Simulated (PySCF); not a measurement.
The group X on SiH2(OH)-X is varied. All species are isolated molecules in the gas phase. One relaxed conformer stands for each flexible species; it need not be the lowest. Strings in code marks are SMILES.

All values below come from B3LYP-D3(BJ)/def2-TZVP // PBE0-D4/def2-TZVP run with PySCF 2.14.0. All candidates: neutral, multiplicity 1. B3LYP has the VWN-RPA correlation part, as in Gaussian. Excitations are Tamm–Dancoff values on a coarser integration grid. The basis has no diffuse functions, so Rydberg states are missing or too high.

HOMO–LUMO gap: 8.86 eV
HOMO: -8.68 eV
S1 excitation (TDA): 7.71 eV

### Question
Identify which member has these values.
(A) `O[SiH2]O` (H–O–Si–O torsion -66°, O–Si–O–H torsion -66°)
(B) `OC[SiH2]O`
(C) `O[SiH2]C=S` (H–O–Si–C torsion 0°, O–Si–C–S torsion 0°)
(D) `O[SiH2][AlH2]`

### Answer
A, `O[SiH2]O` (H–O–Si–O torsion -66°, O–Si–O–H torsion -66°). The others give `OC[SiH2]O`: 7.33 eV, -7.32 eV, 6.20 eV; `O[SiH2][AlH2]`: 4.75 eV, -7.05 eV, 3.80 eV; `O[SiH2]C=S` (H–O–Si–C torsion 0°, O–Si–C–S torsion 0°): 3.48 eV, -6.67 eV, 2.10 eV
